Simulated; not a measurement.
H3Si, charge +1, singlet, geometry from GFN2-xTB (a state made from the parent by changing its charge); the program with HF/def2-TZVPD.

The program was given this input:
Input:
```yaml
crystal:
  periodic: [false, false, false]
  atoms:
    - {symbol: Si, position_ang: [-0.00000000, 0.00000000, 0.00000000]}
    - {symbol: H, position_ang: [-0.62465416, 1.32501273, -0.00175115]}
    - {symbol: H, position_ang: [1.45896702, -0.12200863, -0.04882359]}
    - {symbol: H, position_ang: [-0.83431286, -1.20300410, 0.05057475]}
basis:
  gaussian:
    orbitals: def2-TZVPD
hamiltonian:
  xc: hf
total_charge: 1
```

**Question.** What does the program print? Leave out banner, timings and long lists.

**Answer.** 
```
Functional definition: HF
487 factors; their error is unknown
mean field evaluation 1: about -7900.6400 eV, gradient 8.8e0 eV
mean field evaluation 2: about -7901.0034 eV, gradient 2.4e0 eV
mean field evaluation 4: about -7901.0349 eV, gradient 2.6e-1 eV
mean field evaluation 8: about -7901.0651 eV, gradient 2.3e-5 eV
mean field -7901.06505994 eV, -290.3587854186 hartree, gradient 2.3e-5 eV, S^2 0.000000; 0 other end points of the search recorded, 0 dependent functions left out
reference -7901.06505994 eV, -290.3587854186 hartree; 8, 8 occupied and 62, 62 virtual orbitals, 487 factors
Total energy: -7901.06505994 eV, -290.3587854186 hartree
```
